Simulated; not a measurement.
Born–Oppenheimer molecular dynamics of BClH4O2 (8 atoms, charge 0, multiplicity 1). It starts at the highest image of a converged band, a first-order saddle point between two minima.

Computed with an electronic-structure code, RKS PBE0-D4/6-31G*.

```
ensemble                      : NVE (velocity Verlet)
time step                     : 0.5 fs
steps asked                   : 200
starting velocities drawn for : 100 K
seed                          : 10389
```

Frames 0.5 fs apart, positions in Å, forces in eV/Å.

Velocities at 15.0 fs (Å/ps):

```
B 1.46 -3.40 5.90
Cl -0.56 -0.61 -2.22
H -0.73 -6.21 -2.59
O 0.81 0.18 2.43
H 3.20 1.69 0.17
O -0.05 3.18 -0.19
H -4.25 -0.73 -4.73
H -6.12 9.68 -13.54
```

```xyz
8
Properties=species:S:1:pos:R:3:forces:R:3 time_fs=15.0 energy_less_start_eV=0.005 T=94
B -0.167 0.226 0.000 0.67 -0.39 0.46
Cl 0.049 -0.143 2.301 0.00 -0.19 -0.52
H 0.906 -0.144 -0.462 -0.76 0.17 0.41
O -1.410 -0.096 -0.436 -0.04 -0.50 -0.32
H -1.457 -0.960 -0.882 0.08 0.45 0.25
O -0.194 1.694 0.434 -0.65 0.84 -0.27
H -1.102 2.057 0.281 0.56 -0.31 0.03
H -0.109 1.511 1.448 0.14 -0.07 -0.03
8
Properties=species:S:1:pos:R:3:forces:R:3 time_fs=15.5 energy_less_start_eV=0.001 T=99
B -0.166 0.225 0.003 0.66 -0.40 0.47
Cl 0.049 -0.143 2.300 0.00 -0.21 -0.55
H 0.905 -0.147 -0.463 -0.75 0.18 0.41
O -1.410 -0.095 -0.435 -0.04 -0.46 -0.30
H -1.455 -0.958 -0.881 0.07 0.41 0.23
O -0.194 1.696 0.434 -0.70 0.85 -0.43
H -1.104 2.056 0.278 0.59 -0.32 0.04
H -0.112 1.516 1.442 0.15 -0.06 0.13
8
Properties=species:S:1:pos:R:3:forces:R:3 time_fs=16.0 energy_less_start_eV=-0.005 T=107
B -0.165 0.223 0.006 0.61 -0.40 0.50
Cl 0.049 -0.143 2.299 0.00 -0.22 -0.58
H 0.902 -0.149 -0.463 -0.70 0.18 0.40
O -1.410 -0.095 -0.433 -0.02 -0.36 -0.25
H -1.454 -0.956 -0.880 0.06 0.32 0.18
O -0.195 1.698 0.434 -0.67 0.83 -0.58
H -1.104 2.055 0.276 0.55 -0.30 0.03
H -0.115 1.520 1.435 0.17 -0.04 0.29
8
Properties=species:S:1:pos:R:3:forces:R:3 time_fs=16.5 energy_less_start_eV=-0.013 T=118
B -0.164 0.221 0.009 0.51 -0.38 0.54
Cl 0.049 -0.144 2.298 0.00 -0.23 -0.61
H 0.897 -0.151 -0.462 -0.61 0.16 0.38
O -1.409 -0.096 -0.432 0.01 -0.23 -0.17
H -1.452 -0.953 -0.879 0.05 0.18 0.11
O -0.195 1.700 0.434 -0.57 0.77 -0.70
H -1.103 2.053 0.274 0.45 -0.25 0.01
H -0.117 1.525 1.429 0.18 -0.03 0.44
8
Properties=species:S:1:pos:R:3:forces:R:3 time_fs=17.0 energy_less_start_eV=-0.022 T=129
B -0.163 0.219 0.013 0.36 -0.34 0.59
Cl 0.048 -0.144 2.296 0.00 -0.24 -0.63
H 0.891 -0.153 -0.460 -0.49 0.13 0.34
O -1.409 -0.096 -0.431 0.04 -0.06 -0.07
H -1.449 -0.949 -0.877 0.03 0.02 0.02
O -0.195 1.702 0.433 -0.42 0.69 -0.79
H -1.100 2.050 0.272 0.29 -0.18 -0.02
H -0.119 1.529 1.425 0.19 -0.02 0.55
8
Properties=species:S:1:pos:R:3:forces:R:3 time_fs=17.5 energy_less_start_eV=-0.031 T=140
B -0.161 0.217 0.016 0.19 -0.28 0.66
Cl 0.048 -0.144 2.295 0.00 -0.24 -0.65
H 0.883 -0.154 -0.457 -0.33 0.09 0.28
O -1.408 -0.096 -0.430 0.08 0.11 0.04
H -1.447 -0.946 -0.876 0.01 -0.15 -0.07
O -0.196 1.704 0.433 -0.22 0.58 -0.83
H -1.097 2.046 0.269 0.08 -0.09 -0.05
H -0.120 1.534 1.421 0.19 -0.01 0.63
8
Properties=species:S:1:pos:R:3:forces:R:3 time_fs=18.0 energy_less_start_eV=-0.037 T=148
B -0.160 0.214 0.020 -0.02 -0.20 0.74
Cl 0.048 -0.145 2.294 0.00 -0.24 -0.68
H 0.875 -0.155 -0.453 -0.14 0.03 0.21
O -1.408 -0.096 -0.429 0.11 0.26 0.13
H -1.445 -0.942 -0.874 0.00 -0.30 -0.15
O -0.196 1.706 0.432 0.01 0.46 -0.81
H -1.094 2.043 0.267 -0.14 0.00 -0.09
H -0.121 1.538 1.419 0.19 0.00 0.65
8
Properties=species:S:1:pos:R:3:forces:R:3 time_fs=18.5 energy_less_start_eV=-0.042 T=154
B -0.159 0.212 0.024 -0.24 -0.12 0.82
Cl 0.047 -0.145 2.292 0.00 -0.24 -0.70
H 0.867 -0.156 -0.449 0.06 -0.03 0.13
O -1.408 -0.096 -0.428 0.14 0.38 0.21
H -1.443 -0.940 -0.873 -0.02 -0.42 -0.22
O -0.197 1.708 0.432 0.25 0.33 -0.74
H -1.091 2.039 0.265 -0.36 0.08 -0.13
H -0.121 1.542 1.419 0.18 0.02 0.62
8
Properties=species:S:1:pos:R:3:forces:R:3 time_fs=19.0 energy_less_start_eV=-0.046 T=159
B -0.158 0.210 0.028 -0.47 -0.02 0.91
Cl 0.047 -0.146 2.291 0.00 -0.23 -0.71
H 0.859 -0.158 -0.445 0.27 -0.09 0.05
O -1.407 -0.096 -0.427 0.16 0.43 0.26
H -1.440 -0.938 -0.873 -0.03 -0.48 -0.25
O -0.197 1.711 0.431 0.45 0.20 -0.63
H -1.089 2.036 0.262 -0.54 0.15 -0.16
H -0.121 1.546 1.420 0.16 0.03 0.53
8
Properties=species:S:1:pos:R:3:forces:R:3 time_fs=19.5 energy_less_start_eV=-0.049 T=164
B -0.156 0.208 0.032 -0.68 0.07 0.99
Cl 0.047 -0.146 2.290 -0.01 -0.22 -0.73
H 0.851 -0.159 -0.441 0.47 -0.15 -0.03
O -1.407 -0.096 -0.426 0.18 0.42 0.27
H -1.438 -0.938 -0.873 -0.03 -0.47 -0.25
O -0.197 1.713 0.430 0.59 0.10 -0.49
H -1.088 2.033 0.259 -0.66 0.20 -0.17
H -0.120 1.551 1.423 0.14 0.05 0.40
8
Properties=species:S:1:pos:R:3:forces:R:3 time_fs=20.0 energy_less_start_eV=-0.054 T=170
B -0.155 0.206 0.036 -0.86 0.16 1.06
Cl 0.047 -0.147 2.288 -0.01 -0.21 -0.74
H 0.844 -0.161 -0.436 0.64 -0.21 -0.10
O -1.406 -0.096 -0.424 0.18 0.34 0.25
H -1.436 -0.939 -0.873 -0.03 -0.39 -0.21
O -0.198 1.715 0.429 0.65 0.02 -0.33
H -1.089 2.031 0.255 -0.69 0.21 -0.17
H -0.120 1.556 1.426 0.11 0.07 0.24
8
Properties=species:S:1:pos:R:3:forces:R:3 time_fs=20.5 energy_less_start_eV=-0.059 T=177
B -0.154 0.203 0.041 -1.00 0.24 1.11
Cl 0.046 -0.147 2.287 -0.01 -0.20 -0.75
H 0.839 -0.163 -0.432 0.77 -0.25 -0.15
O -1.406 -0.096 -0.423 0.18 0.21 0.19
H -1.434 -0.940 -0.874 -0.03 -0.26 -0.14
O -0.198 1.718 0.428 0.63 -0.03 -0.18
H -1.091 2.029 0.251 -0.62 0.19 -0.14
H -0.119 1.560 1.430 0.08 0.09 0.06
```

Of the whole run (100 fs, mean temperature of the second half 428 K): The conserved energy stayed within 0.08 meV per atom of its start (net change -0.0068 meV per atom), so the integration is sound. The kinetic energy rose, since the run started high on the potential surface and went downhill. It ends in pieces (BClH2O + H2O), so much of that is their flight and rotation, not heat. A run of 0.1 ps of so small a system gives no equilibrium averages. The orbitals stay closed-shell, which can raise the energy where a bond breaks towards radicals; this wasn't checked here.

Time of the run: 9.3 min on 1 thread of Arm Neoverse V1 (shared host), peak memory 0.13 GiB.
